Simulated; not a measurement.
A set of 12 reactions (silylene extrusion), with CCSD(T)/CBS values in kJ/mol:

| reaction | ΔE |
| --- | --- |
| `O[SiH](O)/C=C/[SiH3]` → `C=C[SiH](O)O` + `[SiH2]` | 230.0 |
| `CN(C)[SiH](N)F` → `CNC` + `N[Si]F` | 210.2 |
| `CN[SiH](Cl)OC` → `CO[Si]Cl` + CH₃NH₂ | 205.2 |
| `[CH3][Al]([OH])[SiH2]O` → `[CH3][Al]([OH])[OH]` + `[SiH2]` | 167.5 |
| `O[Si@H](Cl)[Si@H](F)Cl` → `O[SiH]` + `F[SiH](Cl)Cl` | 176.0 |
| `N[SiH2][GeH2][SH]` → `[SH][GeH3]` + `N[SiH]` | 169.9 |
| `N[SiH2][SiH](F)S` → `N[SiH2]F` + `[SiH]S` | 137.0 |
| `N[Si@H](Cl)[Si@@H](N)O` → `N[SiH](O)Cl` + `N[SiH]` | 145.9 |
| `N[SiH](F)P` → `N[Si]F` + PH₃ | 155.6 |
| `C[SiH](F)N=C=O` → `C[Si]F` + `N=C=O` | 305.2 |
| `C[SiH2][SiH2]C=N` → `N=C[SiH3]` + `C[SiH]` | 241.4 |
| `BN(C)[SiH2]C` → `BN(C)C` + `[SiH2]` | 339.5 |

Calculated with an electronic-structure code (gas phase, PBE0-D4/def2-TZVP geometries, no zero-point term in ΔE). CCSD(T)/CBS is the MP2 limit (def2-TZVPP, def2-QZVPP) plus CCSD(T) − MP2 in def2-TZVPP, frozen cores. This one scheme is used for every species. DFT in def2-TZVPP. B3LYP here is the variant with VWN-RPA as its local correlation; programs differ in this. For Ge outer-core shells are correlated without core-valence functions, which leaves a few kJ/mol of doubt a bond. Scalar relativity is left out up to krypton. One conformer a species, not always the lowest.

Give the mean, mean absolute and largest difference (level minus CCSD(T)/CBS, kJ/mol) for: PBE-D4, r2SCAN-D4, PBE0-D4, B3LYP-D4, ωB97M-V, B2PLYP, PBE, r2SCAN, MP2/def2-TZVPP, CCSD/def2-TZVPP, MP2/def2-QZVPP, HF/CBS(def2), MP2/CBS(def2), CCSD/CBS(def2). (Estimate.)

Computed: 
```json
{"level": "PBE-D4", "mean": "0.1", "mean absolute": "11.0", "largest": "-20.7"}
{"level": "r2SCAN-D4", "mean": "15.6", "mean absolute": "15.6", "largest": "22.4"}
{"level": "PBE0-D4", "mean": "11.7", "mean absolute": "11.7", "largest": "22.2"}
{"level": "B3LYP-D4", "mean": "-5.8", "mean absolute": "5.9", "largest": "-12.8"}
{"level": "ωB97M-V", "mean": "-8.5", "mean absolute": "8.5", "largest": "-12.2"}
{"level": "B2PLYP", "mean": "-9.8", "mean absolute": "9.8", "largest": "-13.4"}
{"level": "PBE", "mean": "-10.2", "mean absolute": "12.1", "largest": "-31.8"}
{"level": "r2SCAN", "mean": "12.7", "mean absolute": "12.7", "largest": "20.5"}
{"level": "MP2/def2-TZVPP", "mean": "9.0", "mean absolute": "9.0", "largest": "16.2"}
{"level": "CCSD/def2-TZVPP", "mean": "-9.0", "mean absolute": "9.0", "largest": "-13.2"}
{"level": "MP2/def2-QZVPP", "mean": "12.7", "mean absolute": "12.7", "largest": "21.7"}
{"level": "HF/CBS(def2)", "mean": "-15.1", "mean absolute": "17.4", "largest": "-29.3"}
{"level": "MP2/CBS(def2)", "mean": "15.5", "mean absolute": "15.5", "largest": "25.1"}
{"level": "CCSD/CBS(def2)", "mean": "-2.6", "mean absolute": "3.0", "largest": "-5.3"}
```

The largest T1 diagnostic in the set is 0.018, for `N=C=O` (customary mark 0.02).

CCSD(T)/CBS is a level of theory with its own doubt, and the functionals carry their triple-zeta basis error, so these figures describe this set and don't rank the functionals.

Wall-clock times of runs on species here (3 to 15 atoms): PBE-D4/def2-TZVPP single point (32 runs), 0.3 to 63 s each on 2 to 4 threads, plus one NVIDIA H100 GPU for 4 of the runs; B3LYP-D4/def2-TZVPP single point (32 runs), 0.3 to 23 s each on 2 to 4 threads, plus one NVIDIA H100 GPU for 4 of the runs; B97M-V/def2-TZVPP single point (24 runs), 0.65 to 20 s each on 2 to 4 threads; MP2/def2-QZVPP single point (23 runs), 4.4 to 55 s each on 2 to 4 threads, plus one NVIDIA H100 GPU for 4 of the runs; PBE0-D4/def2-TZVP relaxation (32 runs), 1.3 s to 3 min each on 2 to 4 threads, plus one NVIDIA H100 GPU for 4 of the runs; PBE0-D4/def2-TZVP vibrational analysis (24 runs), 0.9 s to 5 min each on 2 to 4 threads. They ran on various AMD EPYC, Arm Neoverse and Intel Xeon processors (where recorded). Some hosts and some GPUs were shared with other jobs. The program was a development build.
